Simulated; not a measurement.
Reactions of `[OH][GaH][GaH2]`.

Gas-phase electronic energies from the program, PBE0-D4/def2-TZVP geometries. CBS: MP2 limit from def2 TZ/QZ plus the TZ coupled-cluster correction, frozen cores. This one scheme is used for every species, atoms too. Functionals use def2-TZVPP. Open shells (•) are unrestricted, without spin–orbit coupling. Spin–orbit coupling would lower the free atoms: a little for O; clearly for Ga. For As, Br, Ga, Se outer-core shells are correlated without core-valence functions, so the limit isn't a true one: a few kJ/mol of doubt a bond, and 10 to 20 or more in all where bonds break to atoms. Scalar relativity is left out up to krypton. Each species was taken in one conformer, which may not be the lowest. Close contacts that the SMILES don't draw, and that count in the energies: Ga···O 2.10 Å in `[CH3][Al]([OH])[Se][GaH2]`; Ga···Cl 2.78 Å in `Cl[SiH2][CH2][GaH2]`.

| reaction | CCSD(T)/CBS(def2) (kJ/mol) |
| --- | --- |
| `[OH][GaH][GaH2]` + H–F → `[F][GaH][GaH2]` + H₂O | -28 |
| `[OH][GaH][GaH2]` + `C1=NC1` → `[GaH2][C]1=NC1` + `[OH][GaH2]` | 21 |
| `[OH][GaH][GaH2]` → 2 Ga• + 4 H• + O• | 1812 |
| `[OH][GaH][GaH2]` + `CO[AsH2]` → `[GaH2][AsH2]` + `C[O][GaH][OH]` | ? |
| `[OH][GaH][GaH2]` + NH₃ → `[NH2][GaH][OH]` + `[GaH3]` | 1 |
| `[OH][GaH][GaH2]` + `[CH3][Al]([OH])[SeH]` → `[CH3][Al]([OH])[Se][GaH2]` + `[OH][GaH2]` | -113 |
| `[OH][GaH][GaH2]` + `BO` → `O[BH][GaH2]` + `[OH][GaH2]` | 66 |
| `[OH][GaH][GaH2]` + `C[SiH2]Cl` → `Cl[SiH2][CH2][GaH2]` + `[OH][GaH2]` | ? |
| `[OH][GaH][GaH2]` + `C[Si](C)(F)C#N` → `N#[C][GaH][OH]` + `C[Si](C)(F)[GaH2]` | 46 |
| `[OH][GaH][GaH2]` + HBr → `[OH][GaH][Br]` + `[GaH3]` | ? |

(1) Fill in the missing values. (An estimate is asked.)

Largest T1 diagnostic: 0.015, for `N#[C][GaH][OH]`.

## Answers

(1) The calculation gave: `[OH][GaH][GaH2]` + `CO[AsH2]` → `[GaH2][AsH2]` + `C[O][GaH][OH]`: -110.6 kJ/mol; `[OH][GaH][GaH2]` + `C[SiH2]Cl` → `Cl[SiH2][CH2][GaH2]` + `[OH][GaH2]`: +26.9 kJ/mol; `[OH][GaH][GaH2]` + HBr → `[OH][GaH][Br]` + `[GaH3]`: -92.7 kJ/mol.

Wall times of runs on species here (2 to 13 atoms): PBE0-D4/def2-TZVPP single point (24 runs), 0.15 to 7.5 s each on 2 to 4 threads, plus one NVIDIA H100 GPU for 2 of the runs; PBE0-D4/def2-TZVP vibrational analysis (23 runs), 0.8 s to 3.7 min each on 2 to 4 threads, plus one NVIDIA H100 GPU for 3 of the runs. They ran on various AMD EPYC, Arm Neoverse and Intel Xeon processors (where recorded). Some hosts and some GPUs were shared, and the program was a development build.
